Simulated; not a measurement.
Two isomers of C2H5NSi: A = `[SiH3]C1=NC1`, B = `CC1=N[SiH2]1`.

Isolated molecules relaxed with PBE0-D4/def2-TZVP; ΔE leaves out vibrations. CCSD(T)/CBS is the MP2 limit (def2-TZVPP, def2-QZVPP) plus CCSD(T) − MP2 in def2-TZVPP, frozen cores. DFT in def2-TZVPP. B3LYP here is the variant with VWN-RPA as its local correlation; programs differ in this.

Problem. Which is lower in electronic energy at CCSD(T)/CBS, and by how much? (Best estimate.)

Solution. The program gave: B, by 20.5 kcal/mol.

Problem. Give E(B) − E(A) in kcal/mol with MP2/def2-TZVPP, B2PLYP, BLYP-D4, CCSD/def2-TZVPP, B3LYP, r2SCAN-D4, PBE-D4. (Best estimate.)

Solution. The calculation gave: MP2/def2-TZVPP -20.1, B2PLYP -20.5, BLYP-D4 -20.3, CCSD/def2-TZVPP -19.2, B3LYP -20.3, r2SCAN-D4 -21.9, PBE-D4 -21.0. None reverses the order clearly.

Problem. Does the order hold for the free energy at 298.15 K (harmonic terms from PBE0-D4)? (Estimate.)

Solution. Computed: Yes: G(B) − G(A) = -18.4 kcal/mol.

Largest T1 diagnostic: 0.015.

In def2-TZVPP, CCSD(T) changes the Hartree–Fock value by −1.3 kcal/mol (the triples alone add −0.4 kcal/mol) and MP2 changes it by −1.8 kcal/mol. Leaving LDA and LC-ωPBE aside and taking each functional with its dispersion term where it has one, the values, not all of them listed here, spread over 3.0 kcal/mol, from B97M-V to ωB97X-V. LDA lies −2.7 kcal/mol from PBE without D4.

Wall-clock times of runs on species here (9 atoms): BLYP-D4/def2-TZVPP single point (2 runs), 1.2 to 2.4 s each; PBE0-D4/def2-TZVPP single point (2 runs), 1.7 to 3.1 s each; MP2/def2-QZVPP single point (2 runs), 14 to 22 s each; PBE0-D4/def2-TZVP vibrational analysis (2 runs), 68 s to 2.1 min each. They ran on 2 threads of Arm Neoverse V1 or Intel Xeon 6975P-C. The hosts were shared with other jobs. The program was a development build.
